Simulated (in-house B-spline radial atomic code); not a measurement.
Whole-atom quantities along the 45-electron series, configuration [Kr] 4d9. Computed with a radial B-spline atomic code at the basis-set limit: non-relativistic Hartree-Fock, average of the configuration, point nuclei.

For ions that NIST doesn't list, the configuration is carried over from the isoelectronic series.

This level leaves out relativity, spin-orbit splitting included, which matters for heavy ions.

```tsv
ion	Z	E/Z² (Eh)	Σ<r²> (bohr²)	n(0)/Z³ (bohr⁻³)	Lamb diamagnetic shielding (ppm)	repulsion over attraction
Np48+	93	-2.866	2.4904	0.72206	10447.9	0.094321
Pu49+	94	-2.8724	2.4201	0.72232	10573.3	0.093435
Am50+	95	-2.8786	2.3527	0.72258	10698.7	0.092565
Cm51+	96	-2.8847	2.2882	0.72283	10824.2	0.09171
Bk52+	97	?	?	?	?	?
Cf53+	98	-2.8967	2.1669	0.72332	11075	0.090045
Es54+	99	-2.9025	2.1099	0.72355	11200.4	0.089234
Fm55+	100	-2.9082	2.0551	0.72379	11325.8	0.088437
Md56+	101	-2.9137	2.0025	0.72402	11451.3	0.087654
No57+	102	-2.9192	1.9519	0.72424	11576.7	0.086883
Lr58+	103	-2.9246	1.9032	0.72446	11702.1	0.086126
Rf59+	104	-2.9299	1.8563	0.72468	11827.5	0.085381
Db60+	105	-2.9352	1.8112	0.7249	11952.9	0.084649
Sg61+	106	?	?	?	?	?
Bh62+	107	-2.9453	1.7257	0.72531	12203.7	0.08322
Hs63+	108	-2.9503	1.6852	0.72552	12329.1	0.082523
Mt64+	109	-2.9552	1.6462	0.72572	12454.5	0.081837
Ds65+	110	-2.96	1.6085	0.72591	12579.9	0.081162
Rg66+	111	-2.9647	1.5721	0.72611	12705.3	0.080498
Cn67+	112	?	?	?	?	?
Fl69+	114	-2.9784	1.4701	0.72667	13081.5	0.078567
Mc70+	115	-2.9828	1.4383	0.72685	13206.9	0.077944
Lv71+	116	-2.9871	1.4076	0.72703	13332.3	0.077329
Ts72+	117	-2.9914	1.3778	0.72721	13457.7	0.076725
Og73+	118	-2.9956	1.349	0.72738	13583.1	0.076129
```

Fill in the row of Bk52+.

E/Z² (Eh): -2.8908; Σ<r²> (bohr²): 2.2263; n(0)/Z³ (bohr⁻³): 0.72307; Lamb diamagnetic shielding (ppm): 10949.6; repulsion over attraction: 0.09087.

Fill in the row of Sg61+.

E/Z² (Eh): -2.9403; Σ<r²> (bohr²): 1.7676; n(0)/Z³ (bohr⁻³): 0.72511; Lamb diamagnetic shielding (ppm): 12078.3; repulsion over attraction: 0.083929.

Fill in the row of Cn67+.

E/Z² (Eh): -2.9693; Σ<r²> (bohr²): 1.537; n(0)/Z³ (bohr⁻³): 0.7263; Lamb diamagnetic shielding (ppm): 12830.7; repulsion over attraction: 0.079844.

With what power of Z does the column «Σ<r²> (bohr²)» change over this range?

A fit of the logarithm of its size against log Z from Z = 93 to 118 has slope -2.57. Unscreened non-relativistic hydrogenic orbitals would give -2.

Timing: 25 timed runs behind this needed 0.04 to 0.09 s of wall time each (median 0.07 s), on one thread (processor not recorded).
